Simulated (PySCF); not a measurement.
Heteroatom series: fused [3,2-b] biheterole. Gas-phase values, no solvent. Strings in code marks are SMILES.

Level of theory: PBE-D3(BJ)/def2-TZVP // PBE-D3(BJ)/def2-SVP (PySCF). Excitations are Tamm–Dancoff values on a coarser integration grid. The basis has no diffuse functions, so Rydberg states are missing or too high.

| species | HOMO (eV) | S1 oscillator strength | S1–T1 gap (TDA) (eV) |
|---|---|---|---|
| E = C (`C1=CC2=C(C=CC2)C1`) | -4.57 | 0.315 | 1.91 |
| E = [GeH2] (`[CH]1=C[C]2=[C](C=[CH][GeH2]2)[GeH2]1`) | -5.24 | 0.209 | 1.60 |
| E = S(=O)(=O) (`C12=C(S(C=C2)(=O)=O)C=CS1(=O)=O`) | -6.58 | 0.068 | 1.24 |
| E = S(=O) (`O=[S@@]1C=CC2=C1C=C[S@@]2=O`) | -6.02 | (withheld) | (withheld) |
| E = C(=C) (`C=C1C=CC2=C1C=CC2=C`) | (withheld) | (withheld) | 0.76 |
| E = C(C)(C) (`CC1(C)C=CC2=C1C=CC2(C)C`) | -4.49 | 0.222 | 1.76 |
| E = C(F)(F) (`FC1(F)C=CC2=C1C=CC2(F)F`) | (withheld) | 0.130 | 1.57 |
| E = [Ge](C)(C) (`[CH]1=C[C]2=[C]([Ge]1([CH3])[CH3])C=[CH][Ge]2([CH3])[CH3]`) | (withheld) | 0.211 | 1.59 |

Some entries are withheld; supply them.


- E = S(=O) (`O=[S@@]1C=CC2=C1C=C[S@@]2=O`), S1 oscillator strength: 0.000
- E = S(=O) (`O=[S@@]1C=CC2=C1C=C[S@@]2=O`), S1–T1 gap (TDA) (eV): 0.56
- E = C(=C) (`C=C1C=CC2=C1C=CC2=C`), HOMO (eV): -4.61
- E = C(=C) (`C=C1C=CC2=C1C=CC2=C`), S1 oscillator strength: 0.023
- E = C(F)(F) (`FC1(F)C=CC2=C1C=CC2(F)F`), HOMO (eV): -5.61
- E = [Ge](C)(C) (`[CH]1=C[C]2=[C]([Ge]1([CH3])[CH3])C=[CH][Ge]2([CH3])[CH3]`), HOMO (eV): -4.85
